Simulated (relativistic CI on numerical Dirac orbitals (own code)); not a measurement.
Radial parameters of Pa⁵⁶⁺

Calculated at this level of theory: Dirac-Coulomb-Breit CI, separate exchange-only KLI orbitals for each configuration, a model potential for QED, unscaled Slater integrals (own radial code, finite nucleus).

Slater integrals F^k, G^k are unscaled and averaged over j, outside the closed core [Ar] 3d10; ζ comes from projecting the Hamiltonian with its Breit term on Σ l·s of the shell.

- 4s2 4p5: ζ(4p) = 1.5413e+06 cm⁻¹; <r>(4p) = 0.3061, <r^2>(4p) = 0.1065 (bohr units).
- 4s2 4p4 4d: F^2(4p,4p) = 328550, ζ(4p) = 1.5428e+06, F^2(4p,4d) = 325110, G^1(4p,4d) = 398300, G^3(4p,4d) = 256210, ζ(4d) = 188770 cm⁻¹; <r>(4p) = 0.3062, <r^2>(4p) = 0.1065, <r>(4d) = 0.3042, <r^2>(4d) = 0.106 (bohr units).
- 4s2 4p4 4f: F^2(4p,4p) = 328390, ζ(4p) = 1.5393e+06, F^2(4p,4f) = 332630, G^2(4p,4f) = 246890, G^4(4p,4f) = 185520, ζ(4f) = 39232 cm⁻¹; <r>(4p) = 0.3063, <r^2>(4p) = 0.1066, <r>(4f) = 0.2777, <r^2>(4f) = 0.08673 (bohr units).

Averages of the first 10 configurations, taken without configuration mixing, which lowers the lowest level and can move excited configurations by several eV; other configurations of the list can lie among them:

| Configuration | Parity | States | Average energy above the lowest level (eV) |
| --- | --- | --- | --- |
| 4s2 4p5 | odd | 6 | 97.1 |
| 4s 4p6 | even | 2 | 455.1 |
| 4s2 4p4 4d | even | 150 | 450.2 |
| 4s2 4p4 4f | odd | 210 | 738.7 |
| 4s 4p5 4d | odd | 120 | 801.9 |
| 4s 4p5 4f | even | 168 | 1090.6 |
| 4s2 4p3 4d 4f | even | 2800 | 1092.9 |
| 4p6 4d | even | 10 | 1168.2 |
| 4s 4p4 4d2 | even | 1350 | 1152.9 |
| 4p6 4f | odd | 14 | 1457.2 |

The run behind this needed 1.7 s of wall time on one thread of Arm Neoverse V1. The host was shared with other jobs, which can slow a run.
